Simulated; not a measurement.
# One elementary step

Start structure (C$_{2}$H$_{7}$In, singlet), relaxed at PBE0-D4/def2-TZVP:

```xyz
10
angstrom
In -0.4061 -0.4400 -0.4977
H -1.2972 -1.4182 -1.6234
C -0.4150 1.7058 -0.7284
H -0.0481 1.9770 -1.7209
C 0.6976 -1.3921 1.0938
H -1.4367 2.0838 -0.6438
H 0.2042 2.1963 0.0231
H 0.1062 -2.1867 1.5521
H 0.9931 -0.6763 1.8616
H 1.6020 -1.8497 0.6838
```

The step: C₂H₇In ([CH3][InH][CH3]) → C₂H₅In ([CH2][In][CH3]) + H₂; bonds formed: H2–H4; bonds broken: In1–H2, C3–H4. Computed with an electronic-structure code (basis: def2-TZVPP and def2-QZVPP); correlated methods freeze the cores. Filled d shells of the heavier atoms are correlated. Core potentials replace the inner electrons of the atoms past krypton. The def2 sets are not built for correlating such inner shells, so the correlated values are less sure here. Extrapolation: Hartree–Fock as exp(−7.88 √X), correlation as X^−2.97. Energies below are by CCSD(T) at an estimated basis limit (MP2 extrapolated from triple and quadruple zeta, plus CCSD(T) − MP2 in triple zeta).

(1) What are the electronic barrier and the energy of the step, from the start structure to the end structure? (Judge from chemistry; the value comes from the calculation.)

The T1 diagnostic stays at or below 0.017. The restricted Hartree–Fock reference is unstable towards an unrestricted one at one or more of these structures.

Answers

(1) The calculation gives: Barrier 304.2 kJ/mol; step energy 217.0 kJ/mol (uphill); reverse barrier, their difference, 87.2 kJ/mol. Barrier and step energy count from the start structure, the reverse barrier from the end structure.

The saddle point: One imaginary mode of 1371i cm⁻¹.
```tsv
pair	start (Å)	saddle (Å)	end (Å)
H2–H4	3.62	0.99	0.75
In1–H2	1.74	2.15	2.92
C3–H4	1.09	1.56	2.99
```

Zero-point energy (harmonic, PBE0-D4): ZPE is 199.5 kJ/mol at the start and 186.4 kJ/mol at the saddle, so the barrier goes from 304.2 to 291.2 kJ/mol.

Labels in which every atom is bracketed show which atoms are joined, not bond orders.

For scale, one of the runs: CCSD(T)/def2-TZVPP, 210 basis functions, launched by `dft run in.yaml --threads 4 --pin off --events-out ev --progress --plain --max-ram 9574MiB`. The run took 71 s on 4 CPU threads of an Arm Neoverse V2 (shared host), with 3.2 GiB of host memory at its peak.
